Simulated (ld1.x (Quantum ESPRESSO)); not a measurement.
Cf (Z = 98): excitation energies, all-electron against RRKJ

```json
{
  "Element": "Cf",
  "Generator": "ld1.x (Quantum ESPRESSO) 7.5",
  "Type": "norm-conserving RRKJ (Kleinman–Bylander form)",
  "Functional": "LDA (PZ)",
  "Relativity": "scalar-relativistic",
  "Frozen core": "[Xe] 4f14 5d10 6s2",
  "Valence charge": "18",
  "Reference configuration": "5f10 6p6 6d0 7s1.75 7p0 (charge +0.25)",
  "Partial waves": "6p (bound): rc 2.60 bohr; 6d (bound, empty): rc 3.35 bohr; 5f (bound): rc 1.30 bohr; 7s (bound): rc 3.25 bohr",
  "Local potential": "the s channel",
  "Core correction": "a·sin(br)/r model core inside 0.80 bohr",
  "rho0": "0.005"
}
```

Energies are relative to the spin-unpolarised reference configuration 5f10 6p6 6d0 7s1.75 7p0; without spin polarisation the order of configurations can differ from experiment. Spin-polarised rows fill each open shell by Hund’s rule, majority spin first. The frozen-core shift is the all-electron ΔE with the core orbitals held at their reference shape minus the fully relaxed ΔE.

```csv
valence configuration,charge,ΔE all-electron (eV),error AE − PS (meV),frozen-core shift (meV)
5f10 6p6 6d0 7s2 7p0,0,-1.206,+1.2,-1.3
5f10 6p6 6d0 7s0 7p0,+2,18.250,-36,+15
5f9 6p6 6d0 7s0 7p0,+3,43.997,-308,+39
5f10 6p6 6d0.5 7s1.5 7p0,0,0.414,-0.3,+0.5
5f10 6p6 6d0 7s0 7p2,0,5.940,-524,+5.6
5f9 6p6 6d0 7s2 7p0,+1,8.950,-402,+4.1
5f10 6p6 6d0 7s1.75 7p0 (spin-polarised),+0.25,-2.025,+138,+11
5f10 6p6 6d0 7s2 7p0 (spin-polarised),0,-3.198,+144,+9.8
```

(1) What are ΔE and the potential's error for 5f10 6p6 6d0 7s1 7p0?

Levels in the configuration 5f10 6p6 6d0 7s1.75 7p0 (spin-polarised):

| level | all-electron (eV) | pseudo (eV) |
| --- | --- | --- |
| 5f up | -6.648 | -6.715 |
| 6p up | -26.513 | -26.595 |
| 7s up | -5.626 | -5.611 |
| 5f down | -4.642 | -4.568 |
| 6p down | -25.145 | -25.045 |
| 7s down | -5.313 | -5.333 |

Results:

(1) ΔE = 5.656 eV all-electron; the error (AE − PS) is -6.1 meV.

A variational frozen-core shift is positive and of second order in the change. This column holds negative values, so the frozen-core run of ld1.x carries numerical noise or an error of first order here, and the column gives no more than the rough size of the effect.

Run time: the run behind this took 4.8 s of wall time on one thread (processor not recorded).
